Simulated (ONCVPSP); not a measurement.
# What one change does to a pseudopotential (Cm, ONCV)

ONCVPSP 4.0.1 input, shortened (lines: element, Z, core and valence counts, functional; n l f; lmax; l rc ep ncon nbas qcut; lloc lpopt rc5 dvloc0; l nproj debl; icmod fcfact rcfact), LDA (Perdew-Wang 92), scalar-relativistic:

```
  Cm 96.00   13    5  -001012      upf
    1    0    2.00
    2    0    2.00
    2    1    6.00
    3    0    2.00
    3    1    6.00
    3    2   10.00
    4    0    2.00
    4    1    6.00
    4    2   10.00
    4    3   14.00
    5    0    2.00
    5    1    6.00
    5    2   10.00
    5    3    7.00
    6    0    2.00
    6    1    6.00
    6    2    1.00
    7    0    2.00
    3
    0    2.30    0.00    3    7    4.90
    1    2.20    0.00    3    7    7.40
    2    3.05    0.00    4    9    5.30
    3    1.75    0.00    3    7   10.70
    4    5    1.10    0.00
    0    2    0.60
    1    2    2.30
    2    2    0.90
    3    2    3.40
    0    0.00    0.00
```

All-electron outer shells of the reference configuration (LDA (PZ), scalar-relativistic, ld1.x):

```csv
shell,level (eV),outermost node (bohr),outermost maximum (bohr)
5d,-121.03,0.40,0.73
6s,-56.28,0.71,1.23
6p,-26.10,0.82,1.49
5f,-6.92,0.40,0.91
7s,-4.71,1.60,3.23
6d,-2.18,0.98,2.25
```

Change: local potential polynomial inside 1.50 bohr (lpopt 5, dvloc0 4 Ha).

Cutoffs: the cutoffs (Ha) at which the residual kinetic energy of the hardest occupied pseudo-wave falls to 1 and 0.1 mHa per electron; they do not see the model core or the augmentation charge, which bear on the density cutoff. Errors are all-electron minus pseudo energies relative to the spin-unpolarised reference configuration.

What does the change do?

The potential gets neither clearly harder nor softer (42 Ha and 47 Ha → 42 Ha and 47 Ha); the bound ghost in p, s disappears; the errors of the 3 common tests hardly move; the range in which the s phases agree narrows (upper end 3.6 → 2.1); the range in which the d phases agree widens (upper end 1.7 → 3.8). In the separable form a ghost depends on how the local part lies against the semilocal potential of the channel, so the choice of the local part can create or remove one.

```csv
quantity,base,changed
"cutoff, loose",42 Ha,42 Ha
"cutoff, tight",47 Ha,47 Ha
bound ghosts,"s, p",none
GHOST(+) flags under 300 eV,d at 48.4 eV,s at 70.7 eV
tests with a reliable result,3 of 4,3 of 4
"error for 5f7 6s2 6p6 6d1 7s1, meV [ΔE 7.38 eV]",-4.8,-4.7
"error for 5f7 6s2 6p6 6d1 7s0, meV [ΔE 20.52 eV]",-14,-14
"error for 5f7 6s2 6p6 6d2 7s0, meV [ΔE 9.57 eV]",-21,-20
s: phases at 2.33 bohr within 0.05 rad from the reference energy up to (Ha; the scan ends near 5),3.6,2.1
p: phases at 2.23 bohr within 0.05 rad from the reference energy up to (Ha; the scan ends near 5),to the end of the scan,to the end of the scan
d: phases at 3.10 bohr within 0.05 rad from the reference energy up to (Ha; the scan ends near 5),1.7,3.8
f: phases at 1.78 bohr within 0.05 rad from the reference energy up to (Ha; the scan ends near 5),to the end of the scan,to the end of the scan
```

 A true bound ghost makes a file unfit for plane-wave use even where its test errors are small: the radial tests pick states by their node count and pass the ghost by.

Timing: of two timed runs behind this, the shorter took 5.7 s of wall time and the longer 6 s, on one thread (processor not recorded).
